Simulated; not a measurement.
**paddlewheels M2(formate)4: computed trends**

6 gas-phase species were relaxed and their properties computed with B3LYP-D3(BJ)/def2-TZVP // r2SCAN-D4/def2-SVP. The level after // gave the geometry. B3LYP has the VWN-RPA correlation part, as in Gaussian.

Orbital energies are measured against the vacuum level. The ionisation energy is E(N − 1) − E(N) at the parent's geometry. In the def2 sets, heavy atoms carry core potentials.

A: Mo2(HCO2)4 (18 atoms, charge 0, multiplicity 1)
B: W2(HCO2)4 (18 atoms, charge 0, multiplicity 1)
C: MoW(HCO2)4 (18 atoms, charge 0, multiplicity 1)
D: Rh2(HCO2)4 (18 atoms, charge 0, multiplicity 1)
E: Cu2(HCO2)4 (18 atoms, charge 0, multiplicity 3)
F: Zn2(HCO2)4 (18 atoms, charge 0, multiplicity 1)

```
species  HOMO (eV)  LUMO (eV)  HOMO–LUMO gap (eV)  vertical ionisation energy (Delta-SCF) (eV)  dipole moment (D)
-------  ---------  ---------  ------------------  -------------------------------------------  -----------------
A            -5.41      -1.91                3.50                                         7.18               0.00
B            -4.85      -1.12                3.73                                         6.59               0.00
C            -5.10      -1.51                3.60                                         6.84               0.31
D            -6.55      -3.53                3.03                                         8.39               0.00
E                –          –                   –                                            –               0.00
F            -8.06      -0.63                7.44                                         9.83               0.00
```

The HOMO runs from -8.06 eV (F) to -4.85 eV (B), a spread of 3.21 eV. The LUMO runs from -3.53 eV (D) to -0.63 eV (F), a spread of 2.90 eV. The HOMO–LUMO gap runs from 3.03 eV (D) to 7.44 eV (F), a spread of 4.41 eV. The vertical ionisation energy (Delta-SCF) runs from 6.59 eV (B) to 9.83 eV (F), a spread of 3.24 eV. The dipole moment runs from 0.00 D (D) to 0.31 D (C), a spread of 0.31 D. The vertical ionisation energy (Delta-SCF) plus ε(HOMO) averages 1.77 eV, a measure of how far orbital energies of this functional are from removal energies.

PBE-D3(BJ)/def2-TZVP // r2SCAN-D4/def2-SVP minus the first level at the same geometries, species by species (eV):

| species | HOMO–LUMO gap | vertical ionisation energy (Delta-SCF) |
|---|---|---|
| A | -1.14 | 0.11 |
| B | -1.09 | 0.20 |
| C | -1.12 | 0.17 |
| D | -2.02 | -0.70 |
| E | – | – |
| F | -2.20 | -0.76 |

The mean shift of the HOMO–LUMO gap is -1.51 eV. The mean shift of the vertical ionisation energy (Delta-SCF) is -0.20 eV. Orbital gaps move far more with the share of exact exchange than differences of total energies do.

Limits: lone species in the gas phase, one start for each with no search for lower structures at the DFT level, an assumed multiplicity for some, no frequency check at the DFT level, no zero-point, thermal or spin–orbit terms unless named. Members left out of the table because their bonds changed, their electronic state was unstable or doubtful, or their runs didn't finish: 3.

Codes: unnamed code.
